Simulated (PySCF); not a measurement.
C2H6S, charge +1, doublet, geometry from GFN2-xTB (a state made from the parent by changing its charge; the spin is typed, not shown lowest).

PySCF was given this input:
```python
from pyscf import gto, scf, dft

mol = gto.M(
    atom='''
C     1.28089259    0.21169350    0.68335560
S     0.01499802    0.28322653   -0.56655118
C    -1.30390679   -0.64629964    0.18600725
H     1.54226619   -0.82365746    0.90480822
H     2.15771555    0.74065689    0.31689816
H     0.93231569    0.67887698    1.60539170
H    -0.98486767   -1.67128238    0.37976291
H    -2.15303809   -0.65232660   -0.49358934
H    -1.59627479   -0.19625504    1.13537012
''',
    basis='sto-3g',
    charge=1,
    spin=1,
    verbose=4,
)

mf = dft.UKS(mol)
mf.xc = 'b3lyp'
mf.kernel()
```

### Question
Estimate the total energy that B3LYP/STO-3G (PySCF) returns for this input.

### Answer
-472.4232 Eh

### Question
Give the Mulliken (on the basis functions themselves) charges in atom order at the level B3LYP/STO-3G.

### Answer
C1 -0.32, S2 0.67, C3 -0.32, H4 0.16, H5 0.16, H6 0.16, H7 0.16, H8 0.16, H9 0.16

### Question
What nuclear repulsion energy does B3LYP/STO-3G give?

### Answer
111.9196 Eh

### Question
What HOMO energy does B3LYP/STO-3G give?

### Answer
-13.84 eV

### Question
Predict the <S^2> from B3LYP/STO-3G.

### Answer
0.752

These values belong to the state on which the SCF converged, which isn't shown to be the lowest.
